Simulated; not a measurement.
Mean bond length (Å) of eight silicon and germanium compounds: PBE-D3(BJ) beside B3LYP-D3(BJ), computed with an electronic-structure code for isolated molecules in the bases named; differences from unrounded values. The eight are the first of their class met in an unordered collection, after screening for sound electronic states; none was chosen by its value. Each level has its own optimised geometry.

| molecule | basis | B3LYP-D3(BJ) | PBE-D3(BJ) | difference |
|---|---|---|---|---|
| Si(Cl)2(OMe)(SH) (CH₄Cl₂OSSi), SMILES Cl[Si](Cl)(OC)S | def2-SVP | 1.553 | [?] | [?] |
| CH9NO2Si2, SMILES [SiH](O)(CN[SiH3])O | def2-SVP | 1.399 | [?] | [?] |
| C4H7NSi, SMILES C(/[SiH3])=C(\C)C#N | def2-SVP | 1.352 | 1.360 | 0.008 |
| C3H10O2Si, SMILES C[C@@H](O)CO[SiH3] | def2-SVP | 1.308 | 1.317 | 0.009 |
| C2H7GeN, SMILES C=[CH][GeH2][NH2] | def2-SVP | 1.356 | 1.365 | 0.008 |
| ClH6NSSi2, SMILES Cl[SiH2]S[SiH2]N | def2-SVP | 1.612 | [?] | [?] |
| CH5F2NOSi, SMILES N[Si@](O)(F)CF | def2-SVP | 1.348 | 1.357 | 0.009 |
| C₃H₉NSi, SMILES N[SiH2]C1CC1 | def2-SVP | 1.332 | 1.340 | 0.008 |

Some entries are withheld; supply them. (The exact figures need the calculation; the answer reports its results.)


- CH9NO2Si2, SMILES [SiH](O)(CN[SiH3])O, PBE-D3(BJ): 1.410
- CH9NO2Si2, SMILES [SiH](O)(CN[SiH3])O, difference: 0.011
- Si(Cl)2(OMe)(SH) (CH₄Cl₂OSSi), SMILES Cl[Si](Cl)(OC)S, PBE-D3(BJ): 1.561
- Si(Cl)2(OMe)(SH) (CH₄Cl₂OSSi), SMILES Cl[Si](Cl)(OC)S, difference: 0.008
- ClH6NSSi2, SMILES Cl[SiH2]S[SiH2]N, PBE-D3(BJ): 1.622
- ClH6NSSi2, SMILES Cl[SiH2]S[SiH2]N, difference: 0.010

PBE-D3(BJ) lies below B3LYP-D3(BJ) in 0 and above it in 8 of the eight; the mean signed difference is 0.009 and the largest 0.011 Å.
